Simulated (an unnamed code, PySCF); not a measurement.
Energy difference 2 R1 → P1, each structure at its B3LYP-D3(BJ)/def2-TZVP stationary point, reached from a drawn start (curvature not checked).
R1: H2 (SMILES [H][H]), charge 0, multiplicity 1.
P1, H4 (SMILES [H][H].[H][H]) (charge 0, multiplicity 1):
```xyz
4

H     -0.3719    -1.9054     0.0000
H      0.3719    -1.9054     0.0000
H     -0.3719     1.9054     0.0000
H      0.3719     1.9054     0.0000
```

P less R. No zero-point or thermal terms. One arrangement of each flexible species, with no search for the lowest. No counterpoise correction.

The values were computed with the unnamed code with Gaussian orbitals; PySCF for M06-2X and the D3/D4 terms. No computed number here is a measurement.

```tsv
level	reaction energy (meV)
SVWN5/def2-TZVPPD	-3.9
BLYP/def2-TZVPPD	4.9
BLYP-D3(BJ)/def2-TZVPPD	1.8
revPBE/def2-TZVPPD	-0.8
PBE0/def2-TZVPPD	-1.4
M06-2X/def2-TZVPPD	-4.2
MP2/aug-cc-pVTZ	[?]
SCS-MP2/aug-cc-pVDZ	[?]
CCSD/aug-cc-pVQZ	[?]
```

Question: Complete the blanks.

Answer: 
- MP2/aug-cc-pVTZ, reaction energy (meV): -1.2
- SCS-MP2/aug-cc-pVDZ, reaction energy (meV): -0.7
- CCSD/aug-cc-pVQZ, reaction energy (meV): -1.1
